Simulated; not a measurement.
The astatine ion At2+ inside a hard spherical wall (all orbitals vanish at R), configuration held at [Hg] 6p3 and not refilled when levels cross. All-electron calculation, scalar-relativistic Kohn-Sham, PBE, spin-polarised, spherical densities, point nucleus; open shells are filled with parallel spins first (spin-orbit coupling, left out, can overturn this in heavy ions). Program: a radial shooting solver on a logarithmic mesh with Libxc functionals. Eigenvalues in eV for spin up, with the zero of energy where the potential of the charges vanishes at infinity; a dash marks a level that is unbound or too diffuse for the functional's potential to be trusted. A positive occupied level is held by the wall or, in an anion where self-interaction has pushed it up, behind a barrier. The pressure on the wall is -dE/dV.

\begin{tabular}{lrrrrrrrrr}
R (bohr) & E (hartree) & kinetic (hartree) & e(5p) & e(5d) & e(6s) & e(6p) & e(7s, empty) & e(6d, empty) & pressure (GPa) \\ \hline
free & -22866.9188 & 26143.295 & -135.91 & -58.719 & -38.064 & -24.014 & -11.517 & -10.694 & 0 \\
15 & -22866.9188 & 26143.295 & -135.91 & -58.719 & -38.064 & -24.014 & -11.517 & -10.694 & < 0.0001 \\
10 & -22866.9188 & 26143.295 & -135.91 & -58.719 & -38.064 & -24.014 & -11.500 & -10.688 & < 0.0001 \\
8 & -22866.9187 & 26143.296 & -135.91 & -58.716 & -38.061 & -24.011 & -11.304 & -10.610 & 0.00414 \\
5 & -22866.8884 & 26143.571 & -135.24 & -58.077 & -37.561 & -23.366 & -5.196 & -7.889 & 5.65 \\
4 & -22866.7023 & 26144.807 & -133.08 & -56.046 & -35.814 & -20.784 & 7.869 & -1.692 & 61.7 \\
2.5 & -22862.2792 & 26165.597 & -114.78 & -38.811 & -11.363 & 14.280 & 117.03 & 55.197 & 3920 \\
\end{tabular}

Time and hardware: 7 timed runs behind this took 0.26 to 0.31 s of wall time each (median 0.28 s), on one thread (processor not recorded).
